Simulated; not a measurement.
Consider the atomization: `CC[SiH]1CO1` → 3 C• + 8 H• + O• + Si•.

Computed with an electronic-structure code on PBE0-D4/def2-TZVP structures; ΔE is electronic, products minus reactants. CCSD(T)/CBS is the MP2 limit (def2-TZVPP, def2-QZVPP) plus CCSD(T) − MP2 in def2-TZVPP, frozen cores. This one scheme is used for every species, atoms too. For atomizations the MP2-based limit and the directly extrapolated one differ by several kJ/mol either way, and by 10 to 25 for some Ge, Se and Sn compounds, so smaller differences from it don't rank the levels. DFT in def2-TZVPP. HSE06 is defined as in plane-wave codes. No spin–orbit coupling; open shells (•) take unrestricted orbitals. Spin–orbit coupling would lower the free atoms: a little for C, O, Si. One conformer a species, not always the lowest.

`CC[SiH]1CO1`:

Cartesian coordinates in Å:
```
C -1.749 0.875 -0.463
C -0.892 0.069 0.514
Si 0.618 -0.664 -0.282
C 2.264 -0.661 0.460
O 1.913 0.340 -0.566
H -2.639 1.275 0.027
H -2.085 0.261 -1.303
H -1.191 1.719 -0.876
H -0.560 0.695 1.348
H -1.479 -0.748 0.951
H 0.293 -1.608 -1.380
H 3.050 -1.340 0.135
H 2.457 -0.214 1.434
```

```json
{"level": "LDA (SPW92)", "ΔE (eV)": "58.53", "difference from CCSD(T)/CBS": "7.14"}
{"level": "r2SCAN-D4", "ΔE (eV)": "51.56", "difference from CCSD(T)/CBS": "0.17"}
{"level": "r2SCAN0-D4", "ΔE (eV)": "50.87", "difference from CCSD(T)/CBS": "-0.52"}
{"level": "HSE06-D4", "ΔE (eV)": "51.54", "difference from CCSD(T)/CBS": "0.15"}
{"level": "r2SCANh", "ΔE (eV)": "51.21", "difference from CCSD(T)/CBS": "-0.18"}
{"level": "LC-ωPBE", "ΔE (eV)": "51.31", "difference from CCSD(T)/CBS": "-0.08"}
{"level": "SCS-MP2/def2-TZVPP", "ΔE (eV)": "50.66", "difference from CCSD(T)/CBS": "-0.73"}
{"level": "HF/def2-QZVPP", "ΔE (eV)": "37.83", "difference from CCSD(T)/CBS": "-13.56"}
{"level": "MP2/def2-QZVPP", "ΔE (eV)": "51.58", "difference from CCSD(T)/CBS": "0.19"}
{"level": "HF/CBS(def2)", "ΔE (eV)": "37.84", "difference from CCSD(T)/CBS": "-13.55"}
{"level": "CCSD(T)/CBS", "ΔE (eV)": "51.39", "difference from CCSD(T)/CBS": "0"}
```

What do rigid-rotor, harmonic-oscillator terms from PBE0-D4/def2-TZVP frequencies (298.15 K, 1 bar) make of the CCSD(T)/CBS value? (Best estimate.)

Computed: ΔZPE = -2.85 eV, ΔH = +49.17 eV, ΔS = 1383 J/(mol·K), ΔG = +44.89 eV. Open shells count their whole term as degenerate.

Largest T1 diagnostic among the species: 0.012.

At CCSD(T), def2-SVP lies −2.84 eV from the extrapolated value and def2-TZVPP −1.26 eV: correlation converges slowly with the basis, and small sets miss more of it in the bonded molecule than in its fragments. Leaving LDA and LC-ωPBE aside and taking each functional with its dispersion term where it has one, the values, not all of them listed here, spread over 2.33 eV, from BHLYP-D4 to PBE-D4. LDA lies +6.48 eV from PBE without D4, its usual overbinding.

Wall times of runs on species here (13 atoms): LC-wPBE/def2-TZVPP single point, 2.8 s; PBE0-D4/def2-TZVPP single point, 3.2 s; r2SCAN-D4/def2-TZVPP single point, 5 s; CCSD(T)/def2-SVP single point, 6.5 s; PBE0-D4/def2-TZVP relaxation, 35 s; CCSD(T)/def2-TZVPP single point, 3.6 min. They ran on 4 threads of Arm Neoverse V1. The hosts were shared, so the times are rough. The program was a development build.
